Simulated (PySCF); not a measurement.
**Electron correlation in Es⁸¹⁺ (einsteinium, charge +81)**

[Ar], closed-shell 1S. All numbers are calculated (PySCF 2.14, scalar relativity by spin-free X2C-1e, in an even-tempered Gaussian basis (16 s from 30 bohr⁻², ratio 2.5; 13 p from 39 bohr⁻², ratio 2.5; 4 d from 150 bohr⁻², ratio 2.7; 4 f from 230 bohr⁻², ratio 2.7)). Frozen: 1s2; 16 electrons correlated; the 18 highest virtual orbitals of each spin left out.

```tsv
level	correlation energy (mhartree)
CCSD	-790.61
(T)	-0.42
CCSD(T)	-791.03
```

Diagnostics: T1 = 8.3e-05, D1 = 0.0002, largest double amplitude 0.008.

Is a single reference adequate?

Yes, within this model without spin-orbit coupling: T1 lies below 0.03 and no double amplitude reaches 0.07.

At this charge the one-electron X2C treatment keeps the bare 1/r₁₂, with no two-electron picture change or Breit term. The effect here is smaller than on the frozen 1s shell; and a scalar Hamiltonian misses the large spin-orbit splitting of the p shells, which matters for ns² → np² pairs.
